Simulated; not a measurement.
C3H8BF (`CCBCF`). Charge 0, multiplicity 1.

```xyz
13

C    -0.3193    0.2515   -1.9604
C     0.3491   -0.1638   -0.6575
B    -0.3093    0.2891    0.6710
C     0.1425   -0.2544    2.0587
F     1.1647   -1.1970    2.0195
H     0.2608   -0.0545   -2.8344
H    -0.4492    1.3353   -2.0105
H    -1.3120   -0.1959   -2.0539
H     1.3701    0.2539   -0.5980
H     0.5343   -1.2449   -0.6206
H    -1.1860    1.1124    0.7039
H    -0.7162   -0.7058    2.5783
H     0.4705    0.5741    2.7038
```

Question: List the harmonic frequencies (cm⁻¹, unscaled) at PBE0-D4/def2-TZVP. (Best estimate.)

Answer: Computed: 33, 141, 163, 220, 294, 474, 565, 584, 799, 865, 912, 1015, 1055, 1064, 1086, 1189, 1241, 1261, 1331, 1372, 1401, 1412, 1422, 1492, 1499, 2575, 2981, 3004, 3038, 3047, 3051, 3116, 3119.

Question: Is this a minimum?

Answer: Yes, all 33 modes are real.

Question: Give the ideal-gas thermochemistry at 298.15 K and 1 bar (rigid rotor, harmonic oscillator; point group C1, symmetry number 1).

Answer: Zero-point energy 280.1 kJ/mol; H(298) − E = 300.8 kJ/mol; entropy 343.2 J/(mol·K), of which translation 162.5, rotation 109.2, vibration 71.6; G(298) − E = 198.4 kJ/mol. Modes under 100 cm⁻¹ are hindered rotations or soft bends, so the harmonic entropy is rough.

Question: And at 400, 500, 600, 800 and 1000 K?

Answer: 
```csv
T (K),H − E (kJ/mol),S (J/mol/K),G − E (kJ/mol)
400,312.7,377.6,161.7
500,326.9,409.2,122.3
600,343.3,439.0,79.9
800,381.1,493.2,-13.4
1000,424.2,541.1,-116.9
```

Wall-clock times of runs on this molecule (13 atoms): PBE0-D4/def2-TZVP relaxation, 47 s; PBE0-D4/def2-TZVP vibrational analysis, 2.9 min. They ran on 4 threads of Arm Neoverse V2. The hosts were shared with other jobs. The program was a development build.
